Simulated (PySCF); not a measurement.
PySCF input file for CH6BClO2Si, SMILES C(B(O)O)[SiH2]Cl, HF/def2-TZVP. Geometry: PBE0-D3(BJ)/def2-SVP. The structure was generated by enumeration, and PubChem lists no compound with its InChIKey, so it may never have been made. One conformer was computed; it need not be the lowest.

```python
import numpy as np
from pyscf import gto, scf, dft, lo
from pyscf.data import radii
from pyscf.prop.polarizability import rks as pol

mol = gto.M(
    atom='''
    Si    0.88691523   -0.31059003    0.31786138
    Cl    2.65806223    0.44065757   -0.46024621
    C    -0.58311904    0.50968349   -0.49153355
    B    -1.94618195   -0.07538992    0.07584508
    O    -2.81427060   -0.80162184   -0.67641941
    O    -2.30381110    0.08847212    1.37905676
    H     0.89210943   -0.03292225    1.78445989
    H     0.87810103   -1.78276836    0.09105182
    H    -0.48602093    0.39948823   -1.58396154
    H    -0.50798806    1.58846514   -0.26814566
    H    -2.53197990   -0.89484600   -1.58888601
    H    -1.67381483    0.60371151    1.88848462
    ''',
    basis='def2-TZVP',
    charge=0,
    spin=0,
    max_memory=1600,
    verbose=4,
)
mf = scf.RHF(mol).density_fit(auxbasis='def2-universal-jkfit')
mf.conv_tol = 1e-10
mf.max_cycle = 100
mf.kernel()
mf.analyze()

# [left out here: the lines that compute and print the populations, bond orders and multipoles]
```

It prints:

```
PySCF version 2.14.0

[INPUT] verbose = 4
[INPUT] num. atoms = 12
[INPUT] num. electrons = 64
[INPUT] charge = 0
[INPUT] spin (= nelec alpha-beta = 2S) = 0
[INPUT] symmetry False subgroup None
[INPUT] Mole.unit = angstrom
[INPUT] Symbol           X                Y                Z      unit          X                Y                Z       unit  Magmom
[INPUT]  1 Si     0.886915230000  -0.310590030000   0.317861380000 AA    1.676026880406  -0.586930093720   0.600670953776 Bohr   0.0
[INPUT]  2 Cl     2.658062230000   0.440657570000  -0.460246210000 AA    5.023009636751   0.832722122016  -0.869739286769 Bohr   0.0
[INPUT]  3 C     -0.583119040000   0.509683490000  -0.491533550000 AA   -1.101935283619   0.963162206312  -0.928863790535 Bohr   0.0
[INPUT]  4 B     -1.946181950000  -0.075389920000   0.075845080000 AA   -3.677750874072  -0.142466301353   0.143326429096 Bohr   0.0
[INPUT]  5 O     -2.814270600000  -0.801621840000  -0.676419410000 AA   -5.318200674415  -1.514845733070  -1.278247430240 Bohr   0.0
[INPUT]  6 O     -2.303811100000   0.088472120000   1.379056760000 AA   -4.353572021733   0.167188076460   2.606039586630 Bohr   0.0
[INPUT]  7 H      0.892109430000  -0.032922250000   1.784459890000 AA    1.685842495842  -0.062214035904   3.372140472371 Bohr   0.0
[INPUT]  8 H      0.878101030000  -1.782768360000   0.091051820000 AA    1.659370456398  -3.368943943940   0.172063002943 Bohr   0.0
[INPUT]  9 H     -0.486020930000   0.399488230000  -1.583961540000 AA   -0.918446448506   0.754923344687  -2.993253502444 Bohr   0.0
[INPUT] 10 H     -0.507988060000   1.588465140000  -0.268145660000 AA   -0.959958307949   3.001764073019  -0.506721858891 Bohr   0.0
[INPUT] 11 H     -2.531979900000  -0.894846000000  -1.588886010000 AA   -4.784748563904  -1.691013863663  -3.002559402053 Bohr   0.0
[INPUT] 12 H     -1.673814830000   0.603711510000   1.888484620000 AA   -3.163051611935   1.140849412148   3.568718722253 Bohr   0.0

nuclear repulsion = 334.921766626348
number of shells = 94
number of NR pGTOs = 358
number of NR cGTOs = 234
basis = def2-TZVP
ecp = {}


******** <class 'pyscf.df.df_jk.DFRHF'> ********
method = DFRHF
initial guess = minao
damping factor = 0
level_shift factor = 0
DIIS = <class 'pyscf.scf.diis.CDIIS'>
diis_start_cycle = 1
diis_space = 8
diis_damp = 0
SCF conv_tol = 1e-10
SCF conv_tol_grad = None
SCF max_cycles = 100
direct_scf = False
Set gradient conv threshold to 1e-05
Initial guess from minao.
******** <class 'pyscf.df.df.DF'> ********
auxbasis = def2-universal-jkfit
init E= -965.165942121122
  HOMO = -0.333529600350334  LUMO = 0.0442549545579379  gap/eV = 10.28004
cycle= 1 E= -964.371060114215  delta_E= 0.795  |g|= 0.735  |ddm|= 2.47
  HOMO = -0.43663414819673  LUMO = 0.0747762104148246  gap/eV = 13.91618
cycle= 2 E= -964.470502008749  delta_E= -0.0994  |g|= 0.422  |ddm|= 0.713
  HOMO = -0.437279718257678  LUMO = 0.0926927217929458  gap/eV = 14.42128
cycle= 3 E= -964.501880329944  delta_E= -0.0314  |g|= 0.0668  |ddm|= 0.247
  HOMO = -0.43930585014636  LUMO = 0.0976646108114671  gap/eV = 14.61171
cycle= 4 E= -964.503397794324  delta_E= -0.00152  |g|= 0.0156  |ddm|= 0.0838
  HOMO = -0.440029404287145  LUMO = 0.0970291818183053  gap/eV = 14.61411
cycle= 5 E= -964.503485488211  delta_E= -8.77e-05  |g|= 0.00405  |ddm|= 0.0211
  HOMO = -0.440434554383256  LUMO = 0.0970628905031304  gap/eV = 14.62605
cycle= 6 E= -964.503493005469  delta_E= -7.52e-06  |g|= 0.00119  |ddm|= 0.00606
  HOMO = -0.440559427938067  LUMO = 0.097059572541417  gap/eV = 14.62936
cycle= 7 E= -964.503493914946  delta_E= -9.09e-07  |g|= 0.000297  |ddm|= 0.00239
  HOMO = -0.440567019966612  LUMO = 0.0970718261280244  gap/eV = 14.62990
cycle= 8 E= -964.503493982584  delta_E= -6.76e-08  |g|= 7.02e-05  |ddm|= 0.000635
  HOMO = -0.440577872712383  LUMO = 0.0970708760084866  gap/eV = 14.63017
cycle= 9 E= -964.503493985601  delta_E= -3.02e-09  |g|= 2.25e-05  |ddm|= 0.000127
  HOMO = -0.440575568298745  LUMO = 0.0970717248044836  gap/eV = 14.63013
cycle= 10 E= -964.503493985918  delta_E= -3.17e-10  |g|= 6.15e-06  |ddm|= 4.43e-05
  HOMO = -0.440576124731445  LUMO = 0.0970715507856328  gap/eV = 14.63014
cycle= 11 E= -964.503493985947  delta_E= -2.96e-11  |g|= 1.64e-06  |ddm|= 1.46e-05
  HOMO = -0.440575975697999  LUMO = 0.0970716172467568  gap/eV = 14.63014
Extra cycle  E= -964.503493985948  delta_E= -9.09e-13  |g|= 7.04e-07  |ddm|= 2.35e-06
converged SCF energy = -964.503493985948
**** SCF Summaries ****
Total Energy =                        -964.503493985948353
Nuclear Repulsion Energy =             334.921766626347960
One-electron Energy =                -1998.578380873589822
Two-electron Energy =                  699.153120261293566
Two-electron Coulomb Energy =          775.011779847344428
DFT Exchange-Correlation Energy =      -75.858659586050862
HOMO-LUMO gap [eV] =                    14.630136194343585
**** MO energy ****
MO #1   energy= -104.827258954965  occ= 2
MO #2   energy= -68.8228437436962  occ= 2
[...]
pop of  1 Cl 4f-1         0.00004
pop of  1 Cl 4f+0         0.00022
pop of  1 Cl 4f+1         0.00020
pop of  1 Cl 4f+2         0.00028
pop of  1 Cl 4f+3         0.00023
pop of  2 C 1s            1.99999
pop of  2 C 2s            1.06279
pop of  2 C 3s            0.00118
pop of  2 C 4s            0.00346
pop of  2 C 5s            0.00018
pop of  2 C 2px           1.24695
pop of  2 C 2py           1.13953
pop of  2 C 2pz           1.13021
pop of  2 C 3px           0.00136
pop of  2 C 3py           0.00160
pop of  2 C 3pz           0.00184
pop of  2 C 4px           0.00178
pop of  2 C 4py           0.00104
pop of  2 C 4pz           0.00085
pop of  2 C 3dxy          0.00134
pop of  2 C 3dyz          0.00196
pop of  2 C 3dz^2         0.00129
pop of  2 C 3dxz          0.00179
pop of  2 C 3dx2-y2       0.00075
pop of  2 C 4dxy          0.00025
pop of  2 C 4dyz          0.00015
pop of  2 C 4dz^2         0.00065
pop of  2 C 4dxz          0.00032
pop of  2 C 4dx2-y2       0.00060
pop of  2 C 4f-3          0.00088
pop of  2 C 4f-2          0.00006
pop of  2 C 4f-1          0.00015
pop of  2 C 4f+0          0.00118
pop of  2 C 4f+1          0.00009
pop of  2 C 4f+2          0.00006
pop of  2 C 4f+3          0.00008
pop of  3 B 1s            1.99990
pop of  3 B 2s            0.66036
pop of  3 B 3s            0.00633
pop of  3 B 4s            0.00032
pop of  3 B 5s            0.00141
pop of  3 B 2px           0.64284
pop of  3 B 2py           0.45467
pop of  3 B 2pz           0.59384
pop of  3 B 3px           0.01051
pop of  3 B 3py           0.00548
pop of  3 B 3pz           0.01003
pop of  3 B 4px           0.00084
pop of  3 B 4py           0.00073
pop of  3 B 4pz           0.00259
pop of  3 B 3dxy          0.00136
pop of  3 B 3dyz          0.00558
pop of  3 B 3dz^2         0.00440
pop of  3 B 3dxz          0.00419
pop of  3 B 3dx2-y2       0.00322
pop of  3 B 4dxy          0.00080
pop of  3 B 4dyz          0.00018
pop of  3 B 4dz^2         0.00060
pop of  3 B 4dxz          0.00102
pop of  3 B 4dx2-y2       0.00055
pop of  3 B 4f-3          0.00023
pop of  3 B 4f-2          0.00048
pop of  3 B 4f-1          0.00070
pop of  3 B 4f+0          0.00065
pop of  3 B 4f+1          0.00031
pop of  3 B 4f+2          0.00031
pop of  3 B 4f+3          0.00023
pop of  4 O 1s            1.99999
pop of  4 O 2s            1.56561
pop of  4 O 3s            0.00265
pop of  4 O 4s            0.00133
pop of  4 O 5s            0.00002
pop of  4 O 2px           1.78107
pop of  4 O 2py           1.77138
pop of  4 O 2pz           1.42203
pop of  4 O 3px           0.00311
pop of  4 O 3py           0.00276
pop of  4 O 3pz           0.00565
pop of  4 O 4px           0.00141
pop of  4 O 4py           0.00123
pop of  4 O 4pz           0.00108
pop of  4 O 3dxy          0.00349
pop of  4 O 3dyz          0.00099
pop of  4 O 3dz^2         0.00228
pop of  4 O 3dxz          0.00376
pop of  4 O 3dx2-y2       0.00249
pop of  4 O 4dxy          0.00030
pop of  4 O 4dyz          0.00011
pop of  4 O 4dz^2         0.00010
pop of  4 O 4dxz          0.00017
pop of  4 O 4dx2-y2       0.00018
pop of  4 O 4f-3          0.00008
pop of  4 O 4f-2          0.00024
pop of  4 O 4f-1          0.00015
pop of  4 O 4f+0          0.00046
pop of  4 O 4f+1          0.00025
pop of  4 O 4f+2          0.00005
pop of  4 O 4f+3          0.00006
pop of  5 O 1s            1.99999
pop of  5 O 2s            1.56529
pop of  5 O 3s            0.00262
pop of  5 O 4s            0.00130
pop of  5 O 5s            0.00002
pop of  5 O 2px           1.72070
pop of  5 O 2py           1.72196
pop of  5 O 2pz           1.53524
pop of  5 O 3px           0.00377
pop of  5 O 3py           0.00348
pop of  5 O 3pz           0.00443
pop of  5 O 4px           0.00145
pop of  5 O 4py           0.00127
pop of  5 O 4pz           0.00101
pop of  5 O 3dxy          0.00381
pop of  5 O 3dyz          0.00131
pop of  5 O 3dz^2         0.00317
pop of  5 O 3dxz          0.00282
pop of  5 O 3dx2-y2       0.00191
pop of  5 O 4dxy          0.00021
pop of  5 O 4dyz          0.00011
pop of  5 O 4dz^2         0.00025
pop of  5 O 4dxz          0.00017
pop of  5 O 4dx2-y2       0.00014
pop of  5 O 4f-3          0.00011
pop of  5 O 4f-2          0.00029
pop of  5 O 4f-1          0.00017
pop of  5 O 4f+0          0.00045
pop of  5 O 4f+1          0.00017
pop of  5 O 4f+2          0.00003
pop of  5 O 4f+3          0.00005
pop of  6 H 1s            1.13800
pop of  6 H 2s            0.00320
pop of  6 H 3s            0.00119
pop of  6 H 2px           0.00016
pop of  6 H 2py           0.00031
pop of  6 H 2pz           0.00538
pop of  7 H 1s            1.12808
pop of  7 H 2s            0.00367
pop of  7 H 3s            0.00106
pop of  7 H 2px           0.00015
pop of  7 H 2py           0.00556
pop of  7 H 2pz           0.00027
pop of  8 H 1s            0.88248
pop of  8 H 2s            0.00384
pop of  8 H 3s            0.00164
pop of  8 H 2px           0.00006
pop of  8 H 2py           0.00002
pop of  8 H 2pz           0.00108
pop of  9 H 1s            0.86969
pop of  9 H 2s            0.00399
pop of  9 H 3s            0.00172
pop of  9 H 2px           0.00010
pop of  9 H 2py           0.00108
pop of  9 H 2pz           0.00003
pop of  10 H 1s           0.62770
pop of  10 H 2s           0.00775
pop of  10 H 3s           0.00553
pop of  10 H 2px          0.00108
pop of  10 H 2py          0.00137
pop of  10 H 2pz          0.00124
pop of  11 H 1s           0.62946
pop of  11 H 2s           0.00749
pop of  11 H 3s           0.00548
pop of  11 H 2px          0.00112
pop of  11 H 2py          0.00146
pop of  11 H 2pz          0.00124
 [note: PySCF takes these on meta-Lowdin orbitals]
 ** Mulliken atomic charges  **
charge of    0Si =      0.86653
charge of    1Cl =     -0.35162
charge of    2C =     -0.60436
charge of    3B =      0.58532
charge of    4O =     -0.57452
charge of    5O =     -0.57768
charge of    6H =     -0.14824
charge of    7H =     -0.13879
charge of    8H =      0.11087
charge of    9H =      0.12340
charge of   10H =      0.35533
charge of   11H =      0.35376
Dipole moment(X, Y, Z, Debye):  0.62669,  0.94062, -0.95618
Mulliken charges [ 0.5312 -0.3261 -0.5082  0.4918 -0.5191 -0.5264 -0.0559 -0.0365  0.1199
  0.1415  0.344   0.3438] spin [0. 0. 0. 0. 0. 0. 0. 0. 0. 0. 0. 0.]
lowdin charges [ 0.0748  0.1661 -0.3249 -0.891   0.162   0.1622 -0.048  -0.0431  0.1552
  0.167   0.2106  0.2091] spin [0. 0. 0. 0. 0. 0. 0. 0. 0. 0. 0. 0.]
meta_lowdin charges [ 0.8665 -0.3516 -0.6044  0.5853 -0.5745 -0.5777 -0.1482 -0.1388  0.1109
  0.1234  0.3553  0.3538] spin [0. 0. 0. 0. 0. 0. 0. 0. 0. 0. 0. 0.]
IAO charges [ 1.0151 -0.371  -0.7556  0.663  -0.6134 -0.6171 -0.1851 -0.1753  0.1394
  0.1518  0.375   0.3732] spin [0. 0. 0. 0. 0. 0. 0. 0. 0. 0. 0. 0.]
bond order Si1-Cl2: Mayer 1.050, Wiberg (Lowdin) 1.748
bond order Si1-C3: Mayer 0.977, Wiberg (Lowdin) 1.124
bond order Si1-B4: Mayer 0.031, Wiberg (Lowdin) 0.229
bond order C3-B4: Mayer 1.001, Wiberg (Lowdin) 1.225
bond order B4-O5: Mayer 1.244, Wiberg (Lowdin) 1.956
bond order B4-O6: Mayer 1.219, Wiberg (Lowdin) 1.941
bond order Si1-H7: Mayer 0.971, Wiberg (Lowdin) 0.932
bond order Si1-H8: Mayer 0.977, Wiberg (Lowdin) 0.935
bond order C3-H9: Mayer 0.952, Wiberg (Lowdin) 0.816
bond order B4-H9: Mayer 0.005, Wiberg (Lowdin) 0.108
bond order C3-H10: Mayer 0.937, Wiberg (Lowdin) 0.801
bond order B4-H10: Mayer 0.014, Wiberg (Lowdin) 0.116
bond order B4-H11: Mayer 0.020, Wiberg (Lowdin) 0.149
bond order O5-H11: Mayer 0.870, Wiberg (Lowdin) 0.949
bond order B4-H12: Mayer 0.020, Wiberg (Lowdin) 0.147
bond order O6-H12: Mayer 0.869, Wiberg (Lowdin) 0.949
dipole / D [ 0.6267  0.9406 -0.9562] traceless quadrupole (Buckingham) / D A [[-18.9988  -6.0657   8.3914]
 [ -6.0657   6.5638   4.4754]
 [  8.3914   4.4754  12.435 ]]
ESP charges [ 0.4529 -0.2088 -0.6988  0.7638 -0.6685 -0.6665 -0.0916 -0.0702  0.1782
  0.1787  0.4129  0.4178]
Isotropic polarizability 62.9844539228
Polarizability anisotropy 16.0798206195
```

Self-consistency was reached.

Cost: around 70 core-seconds (rough).
